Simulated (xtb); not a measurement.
Here is a job for xtb.
```
$ xtb mol.xyz --gfn 2 --chrg 1 --opt vtight --json

# file mol.xyz
4

Te    -0.16305941     0.32690393     0.71285490
F     -1.23582969    -0.94586295    -0.20681793
F      0.02415200     1.38750544    -0.79137295
F      1.38673772    -0.70025459     0.21726832
```

**Question.** What does this run give for the HOMO-LUMO gap, total energy at the end of the optimisation?

**Answer.** 
- HOMO-LUMO gap = 5.13 eV
- total energy at the end of the optimisation = -16.748546 Ha
